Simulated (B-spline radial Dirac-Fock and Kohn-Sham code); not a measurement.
## Ionisation of each subshell: Sg¹⁰²⁺

System: Sg¹⁰²⁺ in the configuration [He] 2s2 (predicted ground configuration); nuclear rms radius 5.9666 fm (A = 269).

The computed values come from a B-spline atomic structure program: multi-electron Dirac-Fock with separately optimised hole states, Breit and Lamb-shift corrections added in first order. The model has no electron correlation. Energies are counted from the vacuum level.

All terms are in eV, carry their sign (relaxation lowers the binding energy) and add up to the binding energy; ⟨r⟩ is the mean radius of the orbital in the initial state.

```
subshell  −ε (Koopmans)  relaxation    Breit  self-energy  vacuum polarisation  binding energy  ⟨r⟩ (bohr)
  K (1s)       182222.9       -8.97  -601.08      -636.80               200.64        181176.7       0.011
 L1 (2s)        46761.9       -0.55   -74.96      -124.83                38.90         46600.5       0.043
```

For the deepest level, K (1s), the Breit terms make up -0.332 % of the binding energy, QED -0.241 % and orbital relaxation -0.005 %.
